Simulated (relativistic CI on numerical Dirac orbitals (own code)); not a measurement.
## Crystal-field levels of Hs⁶⁺, 6d2

Calculated by Dirac-Coulomb-Breit CI, orbitals from a KLI potential per configuration, QED by a radiative potential, valence Slater integrals scaled by 0.75, one configuration in a parametric crystal field (own radial code).

Field parameters in Wybourne normalisation: Oh B⁴₀ = 21Dq, B⁴₄ = √(5/14) B⁴₀. The field is a parameter set, without covalency.

S is read from ⟨S²⟩ = S(S + 1).

Levels (cm⁻¹, degeneracy): 0 (2), 1094 (3), 14237 (1), 17879 (3), 20340 (3), 23749 (1), 24493 (2), 28466 (3), 29195 (3), 29649 (1), 30742 (2), 32221 (3).

(1) Which field gives this pattern?
A. Oh, 10Dq = 37950 cm⁻¹
B. Oh, 10Dq = 20100 cm⁻¹
C. Oh, 10Dq = 11150 cm⁻¹
D. Oh, 10Dq = 29000 cm⁻¹

Results:

(1) C. Oh, 10Dq = 11150 cm⁻¹, ground level with S = 0.90.
